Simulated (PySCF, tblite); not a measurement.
Compound: C6H6O3.
Bonds: C1–O2, O2–C3, C3–O4 (double), C3–C5, C5–C6 (aromatic), C6–C7 (aromatic), C7–C8 (aromatic), C8–O9 (aromatic), C5–O9 (aromatic). Hydrogens: H10, H11, H12 on C1; H13 on C6; H14 on C7; H15 on C8.

Computed geometry: GFN2-xTB, gas phase.

Task: List the bond lengths, angles and torsions at this level.

Result: 
```tsv
bond	length (pm)
C1–O2	141.9
O2–C3	134.0
C3=O4	120.7
C3–C5	146.5
C5–C6	137.5
C6–C7	140.8
C7–C8	136.6
C8–O9	133.3
C5–O9	135.1
C1–H10, C1–H11, C1–H12	109.0
C6–H13	107.0
C7–H14	107.0
C8–H15	107.3
```

Bonds in one row agree within 1 pm and their mean is given. A selection of angles:
```tsv
angle	degrees
C1–O2–C3	115.9
O2–C3–O4	124.0
O2–C3–C5	112.0
O4–C3–C5	124.0
C3–C5–C6	129.2
C3–C5–O9	120.9
C6–C5–O9	109.9
C5–C6–C7	106.1
C6–C7–C8	105.8
C7–C8–O9	111.1
C5–O9–C8	107.2
```

Torsions: C1–O2–C3–O4 0° (synperiplanar); O2–C3–C5–C6 180° (antiperiplanar).

The 5-membered ring C5–C6–C7–C8–O9 has internal angles of 105.8° to 111.1° (sum 540°, against 540° for a flat polygon); it is planar, 0.00 Å rms from its mean plane, widest ring torsion 0°. The 4 C–C bonds span 1.366 Å (C7–C8, aromatic) to 1.465 Å (C3–C5, drawn single), a spread of 0.099 Å. Of the pairs four or more bonds apart, O4···H10 is among the closest relative to their van der Waals radii: 2.64 Å, 97 % of the sum of Bondi's values. The C–O distances run from 1.207 Å (C3=O4, drawn double) to 1.419 Å (C1–O2, drawn single), a spread of 0.212 Å. The 9 heavy atoms lie in one plane (0.001 Å rms).

Point group: Cs (tolerance 0.08 Å). Its GFN2-xTB frequencies are all real (lowest 42 cm⁻¹). The numbers are those of one conformer. 3 starts were optimised and ended at 0.00, 0.08 and 0.86 kcal/mol (GFN2-xTB); the lowest of these is shown.

Run time: one of the runs behind this, the PBE0/pcSseg-1 NMR shielding run (15 atoms in its input), took 19 s of wall time on one thread (processor not recorded).
